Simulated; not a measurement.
Reactions of CH₁₀BNSi₂, SMILES `BN([SiH3])[SiH2]C`.

Gas-phase electronic energies from the program, PBE0-D4/def2-TZVP geometries. CBS: MP2 limit from def2 TZ/QZ plus the TZ coupled-cluster correction, frozen cores. This one scheme is used for every species. Functionals use def2-TZVPP. Elements past krypton have def2 core potentials. For Ga, Sb, Sn outer-core shells are correlated without core-valence functions, which leaves a few kJ/mol of doubt a bond. Scalar relativity is left out up to krypton. Each species was taken in one conformer, which may not be the lowest. Close contacts that the SMILES don't draw, and that count in the energies: Cl···B 2.10 Å in `[BH2][SnH2][CH2]Cl`.

| reaction | CCSD/CBS(def2) (kJ/mol) | PBE0-D4 (kJ/mol) | ωB97M-V (kJ/mol) |
| --- | --- | --- | --- |
| `BN([SiH3])[SiH2]C` + `C=[CH][AlH][OH]` → `C[SiH2][AlH][OH]` + `BN([SiH3])C=C` | 103 | 79 | 104 |
| `BN([SiH3])[SiH2]C` + `CNCS` → `CNCSC` + `BN([SiH3])[SiH3]` | 48 | 46 | 49 |
| `BN([SiH3])[SiH2]C` + `C[SiH](F)P` → `BP[SiH](C)F` + `C[SiH2]N[SiH3]` | 84 | 78 | 88 |
| `BN([SiH3])[SiH2]C` + `BC(C)=C=C` → `BC(B)=C=C` + `C[SiH2]N(C)[SiH3]` | 145 | 143 | 144 |
| `BN([SiH3])[SiH2]C` + `C#COC(C)F` → `BC(F)OC#C` + `C[SiH2]N(C)[SiH3]` | 213 | 213 | 215 |
| `BN([SiH3])[SiH2]C` + `NCF` → `C[SiH2]NCF` + `BN[SiH3]` | 3 | 3 | 2 |
| `BN([SiH3])[SiH2]C` + `[SH][GaH2]` → `C[SiH2][S][GaH2]` + `BN[SiH3]` | -17 | -24 | -17 |
| `BN([SiH3])[SiH2]C` + `Cl[CH2][SnH3]` → `[BH2][SnH2][CH2]Cl` + `C[SiH2]N[SiH3]` | 130 | 119 | 131 |
| `BN([SiH3])[SiH2]C` + `[OH][SbH2]` → `[SiH3][O][SbH2]` + `BN[SiH2]C` | -59 | -53 | -57 |
| `BN([SiH3])[SiH2]C` + `N=C1C[SiH2]1` → `[SiH3]/N=C1\C[SiH2]1` + `BN[SiH2]C` | 9 | 5 | 8 |

Problem. Give the CCSD(T)/CBS values in the same order. (An estimate is asked.)

Solution. The program gave: 101, 47, 83, 146, 215, 4, -18, 125, -56, 9 kJ/mol.

Largest T1 diagnostic: 0.015, for `BP[SiH](C)F`.

Wall times of runs on species here (5 to 16 atoms): PBE0-D4/def2-TZVPP single point (27 runs), 1 to 12 s each on 2 to 4 threads, plus one NVIDIA H100 GPU for 3 of the runs; PBE0-D4/def2-TZVP vibrational analysis (21 runs), 27 s to 6.6 min each on 2 to 4 threads, plus one NVIDIA H100 GPU for 4 of the runs. They ran on various AMD EPYC, Arm Neoverse and Intel Xeon processors (where recorded). Some hosts and some GPUs were shared, so the times are rough. The program was a development build.
